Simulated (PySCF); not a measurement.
Magnetic shielding above rings: a mixed set.

NICS is the negative of the GIAO shielding at a point without a nucleus: at the ring centre (0) and 1 Å above and below it (1); zz is the component along the ring normal. Level: GIAO PBE0/pcSseg-1 (PySCF, non-relativistic, gas phase) on the GFN2-xTB geometries, one conformer each. Atom numbers follow the mapped SMILES.

Task: Order these rings by mean NICS(1)zz, lowest (most negative) first (ppm).
A. ring C6–C7–C8–C9 in `[CH3:1][O:2][CH2:3][CH2:4][O:5][C@H:6]1[CH:7]=[CH:8][CH2:9]1`
B. ring C3–C4–S5–C6–C8 in `[CH:1]#[C:2][C@@H:3]1[CH2:4][S:5][C@H:6]([F:7])[C:8]1=[O:9]`
C. ring N2–Si3–C4–N5–Si6–Si7 in `[SiH3:1][N:2]1[SiH2:3][CH2:4][NH:5][SiH2:6][Si@H:7]1[Cl:8]`
D. ring N2–C3–Si4–N5–Si8 in `[SiH3:1][N:2]1[CH2:3][SiH2:4][N:5]([SiH2:6][Cl:7])[SiH2:8]1`
E. ring Si2–S3–C4–C5–S8 in `[CH3:1][Si@@H:2]1[S:3][CH2:4][C@@H:5]([C:6]#[N:7])[S:8]1`
F. ring C3–C4–C5–C6–C7–C8 in `[CH2:1]=[CH:2][c:3]1[cH:4][cH:5][cH:6][cH:7][c:8]1[CH2+:9]` (charge +1)
G. ring C3–C4–P5–C6–P8–C9 in `[CH3:1][S:2][c:3]1[cH:4][p:5][c:6]([CH3:7])[p:8][c:9]1[CH3:10]`

Result: G (-22.1), F (-9.4), E (-5.2), B (-3.2), D (-0.9), A (1.0), C (4.7).

```tsv
SMILES	ring	NICS(0)	NICS(1)	NICS(1)zz	HOMA	rms pucker (Å)	ring atoms with four or more neighbours
CSc1cpc(C)pc1C	6-membered ring with 2 P; formal bonds all aromatic	-6.4	-9.5	-22.1	0.87	0.00	0
C=Cc1ccccc1[CH2+]	6-membered carbocycle; formal bonds all aromatic	0.4	-5.2	-9.4	0.60	0.01	0
C[Si@@H]1SC[C@@H](C#N)S1	5-membered ring with 2 S and Si; formal bonds all single	-9.5	-5.1	-5.2	–	0.23	3
C#C[C@@H]1CS[C@H](F)C1=O	5-membered ring with S; formal bonds all single	-3.1	-3.5	-3.2	–	0.23	3
[SiH3]N1C[SiH2]N([SiH2]Cl)[SiH2]1	5-membered ring with 2 N and 2 Si; formal bonds all single	-5.0	-2.0	-0.9	–	0.01	3
COCCO[C@H]1C=CC1	4-membered carbocycle; formal bonds 1 double, 3 single	0.8	-2.6	1.0	–	0.01	2
[SiH3]N1[SiH2]CN[SiH2][Si@H]1Cl	6-membered ring with 2 N and 3 Si; formal bonds all single	-0.6	-0.5	4.7	–	0.21	4
```

NICS(0) gives another order. The isotropic NICS(1) gives another order. HOMA uses Krygowski's 1993 parameters; it is left out where a ring has a four-coordinate atom, a triple bond, no multiple bond or a kind of bond without parameters. NICS(1) and NICS(1)zz are means over the two faces.

Time and hardware: 7 timed runs behind this (PBE0/pcSseg-1 NMR shielding; inputs of 14 to 21 atoms) took 28 s to 1.9 min of wall time each (median 56 s), on one thread of various Arm Neoverse and Intel Xeon processors (where recorded). Some hosts were shared, so the times are rough.
